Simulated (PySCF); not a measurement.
C6H5Cl.
SMILES with atom numbers: `[Cl:1][C:2]1=[CH:3][C@@H:4]2[CH:5]=[CH:6][C@H:7]12` (hydrogens: H8 on C3; H9 on C4; H10 on C5; H11 on C6; H12 on C7)

Computed geometry: GFN2-xTB, gas phase.

(1) Give the optimised bond lengths and angles.

Answers

(1) 
```csv
bond,length (Å)
Cl1–C2,1.702
C2=C3,1.332
C3–C4,1.514
C4–C5,1.515
C5=C6,1.328
C6–C7,1.513
C2–C7,1.510
C4–C7,1.558
C3–H8,1.071
C4–H9,1.083
C5–H10,1.073
C6–H11,1.073
C7–H12,1.083
```

A selection of angles:
```csv
angle,degrees
Cl1–C2–C3,134.9
Cl1–C2–C7,129.5
C3–C2–C7,95.5
C2–C3–C4,93.1
C2–C3–H8,135.1
C4–C3–H8,131.8
C3–C4–C5,114.1
C3–C4–C7,86.6
C3–C4–H9,118.7
C5–C4–C7,85.6
C5–C4–H9,119.6
C7–C4–H9,123.6
C4–C5–C6,94.4
C4–C5–H10,130.5
C6–C5–H10,135.1
C5–C6–C7,94.3
C5–C6–H11,135.2
C7–C6–H11,130.5
C6–C7–H12,119.6
C2–C7–C6,113.8
C2–C7–C4,84.8
C2–C7–H12,119.2
C4–C7–C6,85.7
C4–C7–H12,124.7
```

Dihedral angles: Cl1–C2–C3–C4 -177° (antiperiplanar); C2–C3–C4–C5 84° (synclinal); C3–C4–C5–C6 -84° (synclinal); C4–C5–C6–C7 0° (synperiplanar); C5–C6–C7–C2 83° (synclinal); Cl1–C2–C7–C6 95° (anticlinal); C3–C4–C7–C6 114° (anticlinal).

The 4-membered ring C2–C3–C4–C7 has internal angles of 84.8° to 95.5° (sum 360°, against 360° for a flat polygon); it is planar, 0.00 Å rms from its mean plane, widest ring torsion 0°. The 4-membered ring C4–C5–C6–C7 has internal angles of 85.6° to 94.4° (sum 360°, against 360° for a flat polygon); it is planar, 0.00 Å rms from its mean plane, widest ring torsion 0°. The C–C distances run from 1.328 Å (C5=C6, drawn double) to 1.558 Å (C4–C7, drawn single), a spread of 0.230 Å.

Point group: C1 (no symmetry element, even within 0.4 Å). Stationary, but not proved a minimum.

Timing: the PBE0/pcSseg-1 NMR shielding run behind this (12 atoms in its input) needed 15 s of wall time on one thread of Arm Neoverse V1, with a peak memory of 0.71 GiB. The host was shared, so the time is rough.
